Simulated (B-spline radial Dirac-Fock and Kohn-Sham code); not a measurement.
**Magnetic form factor of the 5d shell of Np²⁴⁺**

System: the Np²⁴⁺ ion in the configuration [Xe] 4f14 5d1.

The computed values come from a B-spline atomic structure program: configuration-average Dirac-Fock orbitals. ⟨j_K⟩ is the integral of the 5d radial density with the spherical Bessel function j_K(4πsr), s = sin θ/λ.

| s (Å⁻¹) | ⟨j0⟩ | ⟨j2⟩ | ⟨j4⟩ |
| --- | --- | --- | --- |
| 0 | 1.0000 | 0.0000 | 0.0000 |
| 0.05 | 0.9885 | 0.0046 | 0.0000 |
| 0.1 | 0.9547 | 0.0180 | 0.0001 |
| 0.15 | 0.9005 | 0.0391 | 0.0005 |
| 0.2 | 0.8289 | 0.0662 | 0.0017 |
| 0.25 | 0.7437 | 0.0972 | 0.0038 |
| 0.3 | 0.6494 | 0.1298 | 0.0075 |
| 0.35 | 0.5505 | 0.1615 | 0.0129 |
| 0.4 | 0.4514 | 0.1901 | 0.0203 |
| 0.45 | 0.3561 | 0.2139 | 0.0296 |
| 0.5 | 0.2681 | 0.2314 | 0.0407 |
| 0.6 | 0.1233 | 0.2448 | 0.0667 |
| 0.7 | 0.0272 | 0.2300 | 0.0937 |
| 0.8 | -0.0219 | 0.1936 | 0.1167 |
| 0.9 | -0.0341 | 0.1455 | 0.1315 |
| 1 | -0.0227 | 0.0959 | 0.1357 |
| 1.1 | -0.0005 | 0.0525 | 0.1295 |
| 1.2 | 0.0228 | 0.0200 | 0.1148 |
| 1.4 | 0.0521 | -0.0100 | 0.0723 |
| 1.6 | 0.0525 | -0.0064 | 0.0316 |

Radial moments of the shell: ⟨r²⟩ = 0.6265, ⟨r⁴⟩ = 0.5451, ⟨r⁶⟩ = 0.6055 in powers of bohr.
